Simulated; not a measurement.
Charge is removed step by step from the 6p down level of the americium ion Am+, starting from [Hg] 5f7 6p(up 3, down 3) 7s1. Code: a radial shooting solver on a logarithmic mesh with Libxc functionals. Model: scalar-relativistic Kohn-Sham, BLYP, spin-polarised, spherical densities, finite nucleus; open shells are filled with parallel spins first (spin-orbit coupling, left out, can overturn this in heavy ions); Fermi nuclear charge, rms radius 5.9048 fm. At the starting occupation the eigenvalue is -27.159 eV. Estimate the energy to remove one whole electron from this level, the eigenvalue at the end, and how far E(n) bends from a straight line.

Answer. Delta-SCF 32.186 eV; final eigenvalue -37.464 eV; the deviation from the straight line is -1.289 eV at 0.5 electron removed, the largest on the grid computed. Slater's transition state (half an electron removed) gives 32.194 eV. Integrating minus the eigenvalue over the occupation (Janak's theorem) gives 32.233 eV. In this scalar-relativistic scheme the density is built from large components alone, so the theorem holds only approximately. The mean slope of the eigenvalue, de/dn, is 10.3 eV per electron.

Timing: 5 timed runs behind this took 0.37 to 0.38 s of wall time each (median 0.37 s), on one thread (processor not recorded).
